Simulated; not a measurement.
Relaxed structures of CH2OSSi, singlet (PBE0-D4/def2-TZVP; forces vanish, vibrations not checked; lower isomers may exist, and structures with a doubtful reference or unclear bonds are left out; Å). Basis: def2-TZVPP; cores frozen in the correlated methods.

Question: Rank them by CCSD(T) energy, lowest first, and give each one's height above the lowest. Links in brackets join atoms within 1.22 times the sum of their covalent radii (1.1 for two metals). (Judge from chemistry; the value comes from the calculation.)
A.
CH₂OSSi ([OH][C]1[SiH][S]1)
```
6
angstrom
O -0.7035 -2.1609 0.2309
C -0.5097 -0.8906 0.0035
Si 0.5043 0.6593 0.3089
S -1.4821 0.0768 -0.9137
H 1.4728 0.2613 -0.8049
H 0.0131 -2.4981 0.7852
```
B.
CH₂OSSi ([O][S][C][SiH2])
```
6
angstrom
O -1.7686 -2.4943 0.0148
C -0.1143 -0.4995 0.1495
Si 0.5636 1.0143 -0.1010
S -0.5110 -1.9655 0.5505
H 1.4817 1.2857 -1.2239
H 0.2601 2.1630 0.7740
```
C.
CH₂OSSi ([O][C]1[SiH2][S]1)
```
6
angstrom
O -0.6437 -2.0924 0.5256
C -0.4466 -0.9877 0.1608
Si 0.4336 0.6206 -0.0075
S -1.4190 0.1521 -0.9343
H 1.6406 0.7206 -0.8582
H 0.4351 1.5868 1.1137
```

Answer: By the calculation: C (0.0 kJ/mol), A (109.1 kJ/mol), B (250.6 kJ/mol). Heights count from the lowest.

The T1 diagnostic stays at or below 0.023. The restricted Hartree–Fock reference is unstable towards an unrestricted one at one or more of these structures.

For scale, one of the runs: CCSD(T)/def2-TZVPP, 174 basis functions, launched by `dft run in.yaml --threads 2 --pin off --events-out ev --progress --plain --max-ram 4352MiB`. Time: 32 s of wall clock on 2 CPU threads of an AMD EPYC 7R43; the host was shared. Peak host memory: 1.5 GiB.
